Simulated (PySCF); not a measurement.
Work out the structure from these simulated measurements.

Formula: C8H10O.

* NMR, other nuclei: isotropic shieldings of nuclei other than C and H, by class: 215 (1 O) ppm [GIAO PBE0/pcSseg-1]
* Polarisability: 99.1 au [CAM-B3LYP/def2-SVPD]
* Dipole: 0.99 D [CAM-B3LYP/def2-SVPD]
* UV, strongest line: among the 10 lowest singlet transitions: S7 at 6.84 eV (181 nm, f = 0.622) [TDDFT CAM-B3LYP/def2-SVPD]
* XPS: C1s 289.7, C1s 289.8, C1s 289.9, C1s 289.9, C1s 290.0, C1s 290.5, C1s 290.5, C1s 291.5, O1s 539.2 eV [ΔSCF SCAN, pcX-2 on the ionised atom, pcseg-1 elsewhere, spin-free X2C]
* Rotational structure: rotational constants A, B, C: 3.026, 1.303, 0.921 GHz [PBE0-D3(BJ)/def2-SVP]
* 13C NMR: chemical shifts (computed TMS as zero) by class: 157.9 (1 C), 137.2 (1 C), 132.9 (1 C), 132.6 (1 C), 128.8 (1 C), 115.0 (1 C), 22.3 (1 C), 19.1 (1 C) ppm [GIAO PBE0/pcSseg-1]
* Valence photoelectron: vertical ionisation energy: 8.01 eV [ΔSCF CAM-B3LYP/def2-SVPD]

Gas-phase values; electronic properties from PySCF, density fitting. Levels stand in brackets. Geometry: PBE0-D3(BJ)/def2-SVP, one conformer, isolated molecule. NMR values are class means; diastereotopic atoms form classes of their own.

Q: Propose a structure and show how it fits.

A: Numbering: `[CH3:1][c:2]1[cH:3][cH:4][c:5]([OH:6])[c:7]([CH3:8])[cH:9]1`. Its formula, C8H10O, gives 4 degrees of unsaturation: 1 ring and 3 π bonds in the structure found (Kekulé form). 8 carbons fall into 8 classes; from least to most shielded: aromatic carbon bearing oxygen [C5] (157.9 ppm), aromatic CH carbon [C9] (137.2 ppm), substituted aromatic carbon [C2] (132.9 ppm), aromatic CH carbon [C3] (132.6 ppm), substituted aromatic carbon [C7] (128.8 ppm), aromatic CH carbon [C4] (115.0 ppm), benzylic-type carbon [C1] (22.3 ppm), benzylic-type carbon [C8] (19.1 ppm). The other shieldings belong to: 215 ppm, phenol-type oxygen [O6]. The core levels belong to: C1s 289.7 eV, aromatic CH carbon [C9]; C1s 289.8 eV, aromatic CH carbon [C3]; C1s 289.9 eV, substituted aromatic carbon [C2]; C1s 289.9 eV, aromatic CH carbon [C4]; C1s 290.0 eV, substituted aromatic carbon [C7]; C1s 290.5 eV, benzylic-type carbon [C8]; C1s 290.5 eV, benzylic-type carbon [C1]; C1s 291.5 eV, aromatic carbon bearing oxygen [C5]; O1s 539.2 eV, phenol-type oxygen [O6]. The hole state at 291.5 eV has ⟨S²⟩ = 0.85 against 0.75, so that value is less sure. The hole state at 290.0 eV has ⟨S²⟩ = 0.83 against 0.75, so that value is less sure. The hole state at 289.7 eV has ⟨S²⟩ = 0.82 against 0.75, so that value is less sure. The first electron is taken from the HOMO, whose largest Löwdin shares are 0.19 on a substituted aromatic carbon, 0.17 on the aromatic carbon bearing oxygen, 0.15 on the phenol-type oxygen and 0.11 on a substituted aromatic carbon. By its constants the optimised geometry is an asymmetric top. Structure: `Cc1ccc(O)c(C)c1` (2,4-xylenol). Computed isomers that give other values at the same levels: `C#C[C@@H]1CCC[C@@H]2O[C@H]12` (13C chemical shifts (computed TMS as zero) by class: 88.8 (1 C), 75.2 (1 C), 53.9 (1 C), 49.5 (1 C), 31.4 (1 C), 27.3 (1 C), 25.5 (1 C), 23.6 (1 C) ppm); `COc1ccc(C)cc1` (rotational constant A: 4.812 GHz; this holds for the one conformer computed); `CCOc1ccccc1` (vertical ionisation energy: 8.26 eV). The assignments are read from this structure; whether some other isomer fits the data as well wasn't checked.

Shape of the structure used: `[CH3:1][c:2]1[cH:3][cH:4][c:5]([OH:6])[c:7]([CH3:8])[cH:9]1`: H–O6–C5–C4 0°.

Time and hardware: 7 timed runs behind this (inputs of 19 atoms) needed 27 s to 5.4 min of wall time each (median 1.8 min), on one thread of AMD EPYC 7B13 (where recorded). Among them: PBE0/pcSseg-1 NMR shielding (2 runs), 27 to 69 s each; PBE0-D3(BJ)/def2-SVP geometry optimisation (2 runs), 73 s to 1.8 min each; TDDFT CAM-B3LYP/def2-SVPD (2 runs), 3.2 to 5.4 min each. The times give a sense of scale, and aren't a controlled comparison. Some hosts were shared with other jobs, which can slow a run.
